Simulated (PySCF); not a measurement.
Structure problem from calculated spectra and properties.

Formula: C4H9NOSi.

* UV, strongest line: among the 10 lowest singlet transitions: S2 at 6.70 eV (185 nm, f = 0.166) [TDDFT wB97X-D/def2-SVPD]
* XPS: Si2p3/2 107.0, C1s 290.4, C1s 291.1, C1s 292.0, C1s 293.4, N1s 405.0, O1s 536.9, Si1s 1846.8 eV [ΔSCF SCAN, pcX-2 on the ionised atom, pcseg-1 elsewhere, spin-free X2C, 2p3/2 from a spin–orbit splitting computed afterwards within the 2p shell]
* Polarisability: 81.8 au [wB97X-D/def2-SVPD]
* 1H NMR: chemical shifts (computed TMS as zero) by class: 8.31 (1 H), 4.79 (2 H), 3.16 (2 H), 1.83 (2 H), 0.87 (2 H) ppm [GIAO B97-2/pcSseg-1]
* Rotational structure: rotational constants A, B, C: 4.045, 1.780, 1.305 GHz [PBE0-D3(BJ)/def2-SVP]
* NMR, other nuclei: isotropic shieldings of nuclei other than C and H, by class: 128 (1 N), -118 (1 O), 380 (1 Si) ppm [GIAO B97-2/pcSseg-1]
* 13C NMR: chemical shifts (computed TMS as zero) by class: 163.9 (1 C), 46.0 (1 C), 29.0 (1 C), 8.1 (1 C) ppm [GIAO B97-2/pcSseg-1]

Electronic properties: PySCF, gas phase, density fitting. Levels stand in brackets. Geometry: PBE0-D3(BJ)/def2-SVP, one conformer, isolated molecule. Each NMR value is the plain mean over a class of atoms that symmetry, rotation or inversion makes alike.

Q: What is the compound? Reason from the data.

A: Numbering: `[O:1]=[CH:2][N:3]1[CH2:4][CH2:5][CH2:6][SiH2:7]1`. Its formula, C4H9NOSi, gives 2 degrees of unsaturation: 1 ring and 1 π bond in the structure found. 4 carbons fall into 4 classes; from least to most shielded: amide carbonyl carbon [C2] (163.9 ppm), ring sp3 carbon bound to nitrogen [C4] (46.0 ppm), ring CH2 carbon [C5] (29.0 ppm), ring sp3 carbon bound to silicon [C6] (8.1 ppm). Hydrogen classes from least to most shielded: 1 H on an amide carbonyl carbon, C2 (8.31 ppm), 2 H on an SiH2 silicon, Si7 (4.79 ppm), 2 H on an sp3 carbon bound to nitrogen, C4 (3.16 ppm), 2 H on a ring CH2 carbon, C5 (1.83 ppm), 2 H on an sp3 carbon bound to silicon, C6 (0.87 ppm). The other shieldings belong to: 128 ppm, amide nitrogen [N3]; -118 ppm, amide oxygen [O1]; 380 ppm, SiH2 silicon [Si7]. The core levels belong to: Si2p3/2 107.0 eV, SiH2 silicon [Si7]; C1s 290.4 eV, sp3 carbon bound to silicon [C6]; C1s 291.1 eV, ring CH2 carbon [C5]; C1s 292.0 eV, sp3 carbon bound to nitrogen [C4]; C1s 293.4 eV, amide carbonyl carbon [C2]; N1s 405.0 eV, amide nitrogen [N3]; O1s 536.9 eV, amide oxygen [O1]; Si1s 1846.8 eV, SiH2 silicon [Si7]. The optimised geometry has point group C1 and is an asymmetric top. Structure: `O=CN1CCC[SiH2]1`. Computed isomers that give other values at the same levels: `O=C[C@@H]1CN[SiH2]C1` (rotational constant A: 5.084 GHz; this holds for the one conformer computed); `C[Si](C)(C)N=C=O` (core binding energies: Si2p3/2 106.9, C1s 290.2 (×3), C1s 294.4, N1s 405.0, O1s 538.9, Si1s 1846.9 eV). The assignments are read from this structure; whether some other isomer fits the data as well wasn't checked.

Run times: 6 timed runs behind this (inputs of 16 atoms) took 16 s to 3.6 min of wall time each (median 1.9 min), on one thread of various AMD EPYC, Arm Neoverse and Intel Xeon processors. Of these: B97-2/pcSseg-1 NMR shielding, 16 s; PBE0-D3(BJ)/def2-SVP geometry optimisation (2 runs), 46 s to 3.6 min each; TDDFT wB97X-D/def2-SVPD, 2.6 min. Each time covers all that its run computed. The hosts were shared with other jobs.
